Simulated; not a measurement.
Reactions of CH6BFSi (`CB(F)[SiH3]`).

Computed with an electronic-structure code on PBE0-D4/def2-TZVP structures; ΔE is electronic, products minus reactants. CBS: MP2 limit from def2 TZ/QZ plus the TZ coupled-cluster correction, frozen cores. This one scheme is used for every species, atoms too. DFT in def2-TZVPP. Open shells (•) are unrestricted, without spin–orbit coupling. Spin–orbit coupling would lower the free atoms: a little for B, C, F, Si. For Ge outer-core shells are correlated without core-valence functions, so the limit isn't a true one: a few kJ/mol of doubt a bond, and 10 to 20 or more in all where bonds break to atoms. Scalar relativity is left out up to krypton. One conformer a species, not always the lowest.

| reaction | CCSD(T)/CBS(def2) (eV) |
| --- | --- |
| `CB(F)[SiH3]` + HCl → `CB([SiH3])Cl` + H–F | 0.39 |
| `CB(F)[SiH3]` + H₂O → `CB(O)[SiH3]` + H–F | 0.01 |
| `CB(F)[SiH3]` + `O[SiH3]` → `CB(F)[SiH2]O` + SiH₄ | 0.06 |
| `CB(F)[SiH3]` + NH₃ → `NB(F)[SiH3]` + CH₄ | -1.35 |
| `CB(F)[SiH3]` + `C[O][Ge][SH]` → `C[O][Ge][S]C` + `FB[SiH3]` | ? |
| `CB(F)[SiH3]` + CH₃SH → `CSB(F)[SiH3]` + CH₄ | ? |
| `CB(F)[SiH3]` → B• + C• + F• + 6 H• + Si• | 37.10 |
| `CB(F)[SiH3]` + `C=N` → `C=NB(F)[SiH3]` + CH₄ | ? |
| `CB(F)[SiH3]` + CH₃NH₂ → `CNB(C)[SiH3]` + H–F | -0.12 |
| `CB(F)[SiH3]` + `C=C[Si](N)(O)F` → `C=C[Si](N)(F)OC` + `FB[SiH3]` | 1.18 |

**Question.** Fill in the missing values. (An estimate is asked.)

**Answer.** The calculation gave: `CB(F)[SiH3]` + `C[O][Ge][SH]` → `C[O][Ge][S]C` + `FB[SiH3]`: +0.69 eV; `CB(F)[SiH3]` + CH₃SH → `CSB(F)[SiH3]` + CH₄: -0.87 eV; `CB(F)[SiH3]` + `C=N` → `C=NB(F)[SiH3]` + CH₄: -0.93 eV.

Largest T1 diagnostic: 0.015, for `C[O][Ge][SH]`.

Wall times of runs on species here (2 to 15 atoms): PBE0-D4/def2-TZVPP single point (23 runs), 0.15 to 6.5 s each on 2 to 4 threads, plus one NVIDIA H100 GPU for one of the runs; PBE0-D4/def2-TZVP vibrational analysis (19 runs), 0.8 s to 7.9 min each on 2 to 4 threads. They ran on various AMD EPYC, Arm Neoverse and Intel Xeon processors (where recorded). Some hosts and some GPUs were shared, and the program was a development build.
